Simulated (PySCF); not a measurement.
Chain-length series, n-germane amino/cyano (end groups after the name). Gas-phase values, no solvent. One relaxed conformer stands for each flexible species; it need not be the lowest. Strings in code marks are SMILES.

All values below come from PBE0-D4/def2-TZVP // PBE0-D3(BJ)/def2-SVP in PySCF 2.14.0. Excitations are Tamm–Dancoff values on a coarser integration grid. The basis has no diffuse functions, so Rydberg states are missing or too high.

```json
[
 {"species": "n = 1 (`N#[C][GeH2][NH2]`)", "S1 oscillator strength": "0.021", "LUMO (eV)": "-0.66", "brightest of the four lowest singlets (TDA) (eV)": "–"},
 {"species": "n = 2 (`N#[C][GeH2][GeH2][NH2]`)", "S1 oscillator strength": "___", "LUMO (eV)": "-0.58", "brightest of the four lowest singlets (TDA) (eV)": "___"},
 {"species": "n = 3 (`N#[C][GeH2][GeH2][GeH2][NH2]`)", "S1 oscillator strength": "0.018", "LUMO (eV)": "___", "brightest of the four lowest singlets (TDA) (eV)": "–"},
 {"species": "n = 4 (`[NH2][GeH2][GeH2][GeH2][GeH2][C]#N`)", "S1 oscillator strength": "0.064", "LUMO (eV)": "-1.01", "brightest of the four lowest singlets (TDA) (eV)": "6.26"},
 {"species": "n = 5 (`N#[C][GeH2][GeH2][GeH2][GeH2][GeH2][NH2]`)", "S1 oscillator strength": "0.189", "LUMO (eV)": "-1.16", "brightest of the four lowest singlets (TDA) (eV)": "5.93"}
]
```

Task: Some entries are withheld; supply them.

Result: 
- n = 2 (`N#[C][GeH2][GeH2][NH2]`), S1 oscillator strength: 0.005
- n = 2 (`N#[C][GeH2][GeH2][NH2]`), brightest of the four lowest singlets (TDA) (eV): 6.45
- n = 3 (`N#[C][GeH2][GeH2][GeH2][NH2]`), LUMO (eV): -0.81
